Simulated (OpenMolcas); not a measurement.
**Pa4+: moving the ligands**

Pa4+ with 7 ligands (fluoride) in pentagonal bipyramidal coordination (D5h) at 2.28 Å, the axial distance 2.576 Å. A charge of +0.429 e stands 2.8 Å behind each ligand. Ligand basis ANO-RCC-VDZP.
```
Pa    0.0000    0.0000    0.0000
F     2.2800    0.0000    0.0000
F     0.7046    2.1684    0.0000
F    -1.8446    1.3401    0.0000
F    -1.8446   -1.3401    0.0000
F     0.7046   -2.1684    0.0000
F     0.0000    0.0000    2.5764
F     0.0000    0.0000   -2.5764
```

```json
{"Program": "OpenMolcas", "Method": "SS-CASPT2, IPEA 0.25 Eh, imaginary shift 0.1 Eh (closed shells correlated: 6s 6p and the ligand valence shells)", "Basis": "ANO-RCC-VDZP [8s7p5d3f1g]", "Scalar Hamiltonian": "DKH2, point nucleus", "Active space": "1 electron in 7 orbitals (5f)", "State averaging": "2S+1 = 2 odd, 7 roots", "Spin-orbit coupling": "state interaction with AMFI integrals over the reference wave functions"}
```

Runs around this geometry, states. Energies in cm-1 above the lowest state or level, χT in cm3 K/mol.

| R (Å) | Ground state | First state of that spin | First gap with spin-orbit (degeneracies) | Width of lowest J | χT at 300 K |
| --- | --- | --- | --- | --- | --- |
| 2.13 | 2S+1 = 2 | 2360 | 2150 (2, 2) |  | 0.249 |
| 2.28 | 2S+1 = 2 | 1310 | 1180 (2, 2) | 2335 | 0.331 |
| 2.43 | 2S+1 = 2 | 700 | 640 (2, 2) | 2043 | 0.447 |

Over all roots computed the reference weight is 0.69 in R = 2.13, 0.68 in R = 2.28, 0.68 in R = 2.43; a low but even weight reflects the number of correlated electrons. Splittings of an f shell from a small cluster at a set distance can be off by tens of per cent, mostly too small. No measured value stands beside these numbers; the geometry was imposed, not optimised, and the real ion may take another.

A state without a sure symmetry label is named by its multiplicity alone.

Timing: 3 timed runs behind this (inputs of 8 atoms) took 2.3 to 2.9 min of wall time each, on one thread of various AMD EPYC and Arm Neoverse processors. Launch command: `OMP_NUM_THREADS=1 MOLCAS_MEM=2457 MOLCAS_PROJECT=a pymolcas a.inp > a.log`. The hosts were shared with other jobs, which can slow a run.
